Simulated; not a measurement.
Harmonic frequencies (cm⁻¹) at PBE0-D4/def2-TZVP from the program: 29, 42, 61, 88, 158, 250, 327, 387, 532, 612, 707, 729, 739, 843, 859, 907, 954, 957, 981, 1019, 1024, 1046, 1139, 1296, 1443, 1674, 2225, 2239, 2240, 2242, 3136, 3148, 3223.

Each molecule was computed in one conformer, which needn't be the lowest.

Q: Which molecule is it?
A. `C=C[SiH](F)O[SiH3]`
B. `C=C[SiH2]O[SiH2]F`
C. `F[SiH2]N([SiH3])[SiH3]`
D. `C[Si](N)(Cl)Cl`

A: A.

Wall-clock times of runs on species here: PBE0-D4/def2-TZVP vibrational analysis (4 runs), 77 s to 3.6 min each. They ran on 2 to 4 threads of Arm Neoverse V1 or Arm Neoverse V2 (where recorded), plus one NVIDIA H100 GPU for 2 of the runs. Some shared hosts and GPUs; development build.
